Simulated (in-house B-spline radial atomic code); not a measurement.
Results of a calculation; reference values are marked as such.
C6 from the polarisability at imaginary frequency: Rf2+

wB97X linear response of the closed shell [Rn] 5f14 7s2, from an all-electron radial atomic-structure program (B-spline basis); scalar-relativistic (spin-free one-electron X2C), finite nucleus, no spin-orbit coupling; shells from n = 5 respond.

The dispersion coefficient of two like species is C6 = (3/π) ∫ α(iu)² du from 0 to ∞.

| u (hartree) | α(iu) (bohr³) |
| --- | --- |
| 0 | 29.2 |
| 0.156 | 24.03 |
| 0.364 | 14.48 |
| 0.624 | 8.679 |
| 1.04 | 5.185 |
| 1.56 | 3.422 |
| 2.34 | 2.198 |
| 3.64 | 1.291 |
| 5.2 | 0.8025 |
| 7.79 | 0.4419 |
| 13 | 0.1909 |
| 26 | 0.05545 |

Question: Fit one oscillator, α(iu) = α(0)/(1 + u²/ω²), through u = 0.624 and estimate C6.

Answer: From α(0)/α(iu) − 1 = 29.2/8.679 − 1 = 2.3644, ω = u/√2.3644 = 0.4058 hartree (11.0 eV). London's formula gives C6 = (3/4) α(0)² ω = 0.75 × 29.2² × 0.4058 = 259.5 hartree·bohr⁶, and the oscillator holds f = α(0) ω² = 4.81 electrons, of a sum of oscillator strengths of 46.6.

Question: How does that compare with the full integral?

Answer: The program's quadrature over all excitations gives C6 = 254.5, so the single oscillator is off by +2.0 %. At the last point the fit gives α = 0.00711 against 0.0554: higher excitations, and deeper shells where there are any, keep the true curve higher at large u.

The run behind this needed 4.1 s of wall time on one thread of Intel Xeon Platinum 8559C (Emerald Rapids). The host was shared, so the time is rough.
